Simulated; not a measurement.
A set of 12 reactions (ligand exchange), with CCSD(T)/CBS values in kJ/mol:

```json
{"reaction": "`N/[C]([AlH2])=C\\C=O` + `CBN` → `CB[NH][AlH2]` + `N/C=C/C=O`", "ΔE": "-88.1"}
{"reaction": "`[F][GeH2][NH][GeH3]` + `C[SeH]` → `C[Se][GeH2][F]` + `[NH2][GeH3]`", "ΔE": "-29.5"}
{"reaction": "`C[S][GeH2][SiH3]` + `[OH][Ga]([OH])[Br]` → `[OH][Ga]([Br])[O][SiH3]` + `C[S][GeH3]`", "ΔE": "-78.2"}
{"reaction": "`[AlH2][SiH]([SiH3])O[SiH3]` + `NC(N)=O` → `NC(=O)N[SiH3]` + `[AlH2][SiH2]O[SiH3]`", "ΔE": "-50.3"}
{"reaction": "`C[CH2][GeH]` + NH₃ → `[NH2][GeH]` + `CC`", "ΔE": "-99.8"}
{"reaction": "`BC(=O)CCl` + `[F][Al]([F])[SH]` → `B[S][Al]([F])[F]` + `O=CCCl`", "ΔE": "-93.1"}
{"reaction": "`C=[CH][GeH2][SiH3]` + PH₃ → `[SiH3]P` + `C=[CH][GeH3]`", "ΔE": "-1.5"}
{"reaction": "`B[SiH](F)F` + `C=C[SiH2]O` → `C=C[SiH2]O[SiH](F)F` + BH₃", "ΔE": "-173.6"}
{"reaction": "`BN[SiH2]C` + `[SiH3][GaH][SH]` → `B[S][GaH][SiH3]` + `C[SiH2]N`", "ΔE": "59.2"}
{"reaction": "`BO[CH2][GeH3]` + `O[SiH](S)Cl` → `BO[SiH](S)Cl` + `O[CH2][GeH3]`", "ΔE": "20.2"}
{"reaction": "`CC[N]([GeH3])[SiH2]Cl` + `CO[SiH2]N` → `CO[SiH2]N[SiH2]Cl` + `CC[NH][GeH3]`", "ΔE": "5.9"}
{"reaction": "`[Cl][In]([Cl])[GeH3]` + `O[SiH2]S` → `O[SiH2][S][GeH3]` + `[Cl][InH][Cl]`", "ΔE": "20.1"}
```

Calculated with an electronic-structure code (gas phase, PBE0-D4/def2-TZVP geometries, no zero-point term in ΔE). CCSD(T)/CBS is the MP2 limit (def2-TZVPP, def2-QZVPP) plus CCSD(T) − MP2 in def2-TZVPP, frozen cores. This one scheme is used for every species. Double bonds are as drawn, so ΔE can hold a change between cis and trans. Functionals use def2-TZVPP. B3LYP here is the variant with VWN-RPA as its local correlation; programs differ in this. Elements past krypton have def2 core potentials. For Br, Ga, Ge, In, Se outer-core shells are correlated without core-valence functions, which leaves a few kJ/mol of doubt a bond. Scalar relativity is left out up to krypton. One conformer a species, not always the lowest. Close contacts that the SMILES don't draw, and that count in the energies: H···Al 1.95 Å in `CB[NH][AlH2]`; Cl···B 2.37 Å in `BC(=O)CCl`; H···Al 1.92 Å in `B[S][Al]([F])[F]`.

Problem. Give the mean, mean absolute and largest difference (level minus CCSD(T)/CBS, kJ/mol) for: r2SCAN-D4, PBE0-D4, ωB97X-V, ωB97M-V, B2PLYP, PBE, PBE0, B3LYP, MP2/def2-TZVPP, SCS-MP2/def2-TZVPP, CCSD/def2-TZVPP, CCSD(T)/def2-TZVPP, MP2/def2-QZVPP, CCSD/CBS(def2). (Estimate.)

Solution. The calculation gave: 
```tsv
level	mean	mean absolute	largest
r2SCAN-D4	-0.6	4.7	-10.1
PBE0-D4	2.9	5.7	17.7
ωB97X-V	0.1	2.9	6.7
ωB97M-V	-0.4	2.2	7.0
B2PLYP	-0.7	3.3	-10.4
PBE	5.9	10.1	29.7
PBE0	2.7	6.5	19.0
B3LYP	1.1	5.6	-12.1
MP2/def2-TZVPP	-2.2	3.2	-7.2
SCS-MP2/def2-TZVPP	-2.7	4.1	-12.3
CCSD/def2-TZVPP	-0.2	2.6	-6.4
CCSD(T)/def2-TZVPP	0.3	1.5	4.7
MP2/def2-QZVPP	-2.6	3.1	-7.9
CCSD/CBS(def2)	-0.5	1.5	-3.8
```

The largest T1 diagnostic in the set is 0.016, for `N/C=C/C=O` (customary mark 0.02).

CCSD(T)/CBS is a level of theory with its own doubt, and the functionals carry their triple-zeta basis error, so these figures describe this set and don't rank the functionals.

Wall times of runs on species here (4 to 16 atoms): PBE0-D4/def2-TZVPP single point (48 runs), 0.45 to 8.5 s each on 2 to 4 threads, plus one NVIDIA H100 GPU for 3 of the runs; B97M-V/def2-TZVPP single point (37 runs), 1.1 to 19 s each on 2 to 4 threads, plus one NVIDIA H100 GPU for one of the runs; wB97M-V/def2-TZVPP single point (48 runs), 1.5 to 23 s each on 2 to 4 threads, plus one NVIDIA H100 GPU for 3 of the runs; MP2/def2-QZVPP single point (40 runs), 3.7 to 40 s each on 2 to 4 threads, plus one NVIDIA H100 GPU for 7 of the runs; PBE0-D4/def2-TZVP relaxation (48 runs), 2 s to 2.1 min each on 2 to 4 threads, plus one NVIDIA H100 GPU for 8 of the runs; PBE0-D4/def2-TZVP vibrational analysis (37 runs), 3.5 s to 4 min each on 2 to 4 threads, plus one NVIDIA H100 GPU for 5 of the runs. They ran on various AMD EPYC, Arm Neoverse and Intel Xeon processors (where recorded). Some hosts and some GPUs were shared, so the times are rough. The program was a development build.
